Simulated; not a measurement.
Program: an electronic-structure code. Geometries: PBE0-D4/def2-TZVP. ΔE: electronic, gas phase. CBS: MP2 limit from def2 TZ/QZ plus the TZ coupled-cluster correction, frozen cores. This one scheme is used for every species. One conformer a species, not always the lowest. Close contacts that the SMILES don't draw, and that count in the energies: H···Si 1.61 Å in `[SiH3]C1(Cl)[SiH2][SiH2]1`; H···Si 1.61 Å in `ClC1[SiH2][SiH2]1`.

Reaction (ligand exchange at the Si–C bond): `[SiH3]C1(Cl)[SiH2][SiH2]1` + `C#CO` → `C#CO[SiH3]` + `ClC1[SiH2][SiH2]1`

```tsv
species	CCSD(T)/def2-TZVPP energy (Eh)
`[SiH3]C1(Cl)[SiH2][SiH2]1`	-1369.06661
`C#CO`	-152.30790
`C#CO[SiH3]`	-442.59649
`ClC1[SiH2][SiH2]1`	-1078.80523
```

Problem. Work out ΔE.

Solution. ΔE = (-442.59649) + (-1078.80523) − (-1369.06661) − (-152.30790) = -0.02721 Eh = -71.4 kJ/mol. CCSD(T)/CBS gives -70.2 kJ/mol.

Largest T1 diagnostic among the species: 0.015.

The D4 term adds +12.8 kJ/mol with B3LYP and +7.0 kJ/mol with PBE0; it sums over pairs of atoms, weighted by their polarisabilities, and B3LYP, whose exchange is more repulsive, gets the larger term. In def2-TZVPP, CCSD(T) changes the Hartree–Fock value by +28.2 kJ/mol (the triples alone add +4.7 kJ/mol) and MP2 changes it by +29.1 kJ/mol.

B3LYP here is the variant with VWN-RPA as its local correlation; programs differ in this.

Wall times of runs on species here (5 to 12 atoms): PBE0-D4/def2-TZVPP single point (4 runs), 0.45 to 5 s each; PBE0-D4/def2-TZVP relaxation (4 runs), 3.5 to 54 s each; CCSD(T)/def2-TZVPP single point (4 runs), 2.7 s to 3.1 min each; PBE0-D4/def2-TZVP vibrational analysis (3 runs), 10 s to 2.9 min each. They ran on 2 to 4 threads of Arm Neoverse V1 or Arm Neoverse V2. The hosts were shared, and the program was a development build.
